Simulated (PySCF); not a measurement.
Isomers of C7H11OP, mass 142.055 u with the commonest isotopes. Method: PBE0-D3(BJ)/def2-SVP geometry optimisation, gas phase in PySCF. One conformer each, none proved a minimum here; rigid rotors.

Question: Order these by rotational constant B, smallest first.
A. `[CH2:1]=[CH:2][P@:3]1(=[O:4])[CH2:5][CH:6]=[C:7]([CH3:8])[CH2:9]1` with C1–C2–P3–O4 1°, C2–P3–C5–C6 -84°, P3–C5–C6–C7 -17°, C6–C7–C9–P3 17°, C2–P3–C9–C7 84°
B. `[CH3:1][O:2][c:3]1[cH:4][c:5]([CH3:6])[pH:7][c:8]1[CH3:9]` with C1–O2–C3–C4 3°
C. `[CH3:1][c:2]1[p:3][cH:4][o:5][c:6]1[CH:7]([CH3:8])[CH3:9]` with O5–C6–C7–C8 63°
D. `[CH3:1][CH2:2][CH2:3][PH:4][c:5]1[cH:6][cH:7][cH:8][o:9]1` with C1–C2–C3–P4 64°, C2–C3–P4–C5 173°, C3–P4–C5–C6 -94°
E. `C(C)(c1ocpc1)(C)C`
F. `[CH2:1]=[CH:2][P@@:3]1(=[O:4])[CH:5]=[C:6]([CH3:7])[CH2:8][CH2:9]1` with C1–C2–P3–O4 1°, C2–P3–C5–C6 98°, C5–C6–C8–C9 14°, C6–C8–C9–P3 -20°, C2–P3–C9–C8 -90°

Answer: D (624.1 MHz), F (907.9 MHz), E (929.6 MHz), A (967.1 MHz), C (1034 MHz), B (1169 MHz).

Question: Order these by rotational constant A, largest first.
A. `[CH3:1][O:2][c:3]1[cH:4][c:5]([CH3:6])[pH:7][c:8]1[CH3:9]` with C1–O2–C3–C4 3°
B. `[CH2:1]=[CH:2][P@@:3]1(=[O:4])[CH:5]=[C:6]([CH3:7])[CH2:8][CH2:9]1` with C1–C2–P3–O4 1°, C2–P3–C5–C6 98°, C5–C6–C8–C9 14°, C6–C8–C9–P3 -20°, C2–P3–C9–C8 -90°
C. `[CH3:1][c:2]1[p:3][cH:4][o:5][c:6]1[CH:7]([CH3:8])[CH3:9]` with O5–C6–C7–C8 63°
D. `[CH3:1][C:2]#[C:3][P:4]([CH2:5][CH3:6])[C:7]([CH3:8])=[O:9]` with C3–P4–C5–C6 -74°, C3–P4–C7–C8 46°
E. `[CH3:1][CH2:2][CH2:3][PH:4][c:5]1[cH:6][cH:7][cH:8][o:9]1` with C1–C2–C3–P4 64°, C2–C3–P4–C5 173°, C3–P4–C5–C6 -94°
F. `[CH2:1]=[CH:2][P@:3]1(=[O:4])[CH2:5][CH:6]=[C:7]([CH3:8])[CH2:9]1` with C1–C2–P3–O4 1°, C2–P3–C5–C6 -84°, P3–C5–C6–C7 -17°, C6–C7–C9–P3 17°, C2–P3–C9–C7 84°
G. `[CH3:1][C:2](=[O:3])[CH2:4][P:5]1[CH2:6][CH:7]=[CH:8][CH2:9]1` with C1–C2–C4–P5 -88°, C2–C4–P5–C6 -169°, C4–P5–C6–C7 84°, P5–C6–C7–C8 10°, C7–C8–C9–P5 -10°, C4–P5–C9–C8 -85°
H. `CC(C)(C)c1cpco1`

Answer: E (4121 MHz), H (2861 MHz), G (2803 MHz), B (2655 MHz), F (2486 MHz), C (2266 MHz), A (1875 MHz), D (1444 MHz).

Question: Order these by radius of gyration √(Σ m r²/M), largest first.
A. `[CH3:1][O:2][c:3]1[cH:4][c:5]([CH3:6])[pH:7][c:8]1[CH3:9]` with C1–O2–C3–C4 3°
B. `[CH3:1][C:2]#[C:3][P:4]([CH2:5][CH3:6])[C:7]([CH3:8])=[O:9]` with C3–P4–C5–C6 -74°, C3–P4–C7–C8 46°
C. `[CH3:1][c:2]1[p:3][cH:4][o:5][c:6]1[CH:7]([CH3:8])[CH3:9]` with O5–C6–C7–C8 63°
D. `[CH3:1][CH2:2][CH2:3][PH:4][c:5]1[cH:6][cH:7][cH:8][o:9]1` with C1–C2–C3–P4 64°, C2–C3–P4–C5 173°, C3–P4–C5–C6 -94°
E. `[CH2:1]=[CH:2][P@:3]1(=[O:4])[CH2:5][CH:6]=[C:7]([CH3:8])[CH2:9]1` with C1–C2–P3–O4 1°, C2–P3–C5–C6 -84°, P3–C5–C6–C7 -17°, C6–C7–C9–P3 17°, C2–P3–C9–C7 84°

Answer: D (2.495 Å), B (2.391 Å), A (2.212 Å), C (2.148 Å), E (2.123 Å).

```json
{"SMILES": "COc1cc(C)[pH]c1C", "point group": "C1", "Ia (u·Å²)": "269.58", "Ib (u·Å²)": "432.48", "Ic (u·Å²)": "688.39", "κ": "-0.24", "μa (D)": "0.32", "μb (D)": "1.99", "μc (D)": "0.53"}
{"SMILES": "C=C[P@]1(=O)CC=C(C)C1", "point group": "C1", "Ia (u·Å²)": "203.33", "Ib (u·Å²)": "522.58", "Ic (u·Å²)": "555.06", "κ": "-0.93", "μa (D)": "2.86", "μb (D)": "2.40", "μc (D)": "1.50"}
{"SMILES": "Cc1pcoc1C(C)C", "point group": "near Cs", "Ia (u·Å²)": "223.04", "Ib (u·Å²)": "488.68", "Ic (u·Å²)": "599.15", "κ": "-0.73", "μa (D)": "1.78", "μb (D)": "0.55", "μc (D)": "0.00"}
{"SMILES": "CCCPc1ccco1", "point group": "C1", "Ia (u·Å²)": "122.62", "Ib (u·Å²)": "809.83", "Ic (u·Å²)": "835.77", "κ": "-0.99", "μa (D)": "0.19", "μb (D)": "0.81", "μc (D)": "1.30"}
{"SMILES": "C=C[P@@]1(=O)C=C(C)CC1", "point group": "C1", "Ia (u·Å²)": "190.33", "Ib (u·Å²)": "556.64", "Ic (u·Å²)": "571.57", "κ": "-0.97", "μa (D)": "3.24", "μb (D)": "2.02", "μc (D)": "2.88"}
{"SMILES": "CC(=O)CP1CC=CC1", "point group": "C1", "Ia (u·Å²)": "180.30", "Ib (u·Å²)": "557.35", "Ic (u·Å²)": "631.56", "κ": "-0.89", "μa (D)": "1.03", "μb (D)": "1.96", "μc (D)": "0.85"}
{"SMILES": "CC#CP(CC)C(C)=O", "point group": "C1", "Ia (u·Å²)": "350.05", "Ib (u·Å²)": "496.24", "Ic (u·Å²)": "778.56", "κ": "-0.07", "μa (D)": "3.08", "μb (D)": "0.54", "μc (D)": "0.37"}
{"SMILES": "CC(C)(C)c1cpco1", "point group": "–", "Ia (u·Å²)": "176.64", "Ib (u·Å²)": "543.67", "Ic (u·Å²)": "609.33", "κ": "-0.90", "μa (D)": "1.84", "μb (D)": "0.22", "μc (D)": "0.00"}
```

Time and hardware: 8 timed runs behind this (PBE0-D3(BJ)/def2-SVP geometry optimisation; inputs of 20 atoms) took 98 s to 4 min of wall time each (median 2.1 min), on one thread of various Arm Neoverse and Intel Xeon processors. The hosts were shared with other jobs.
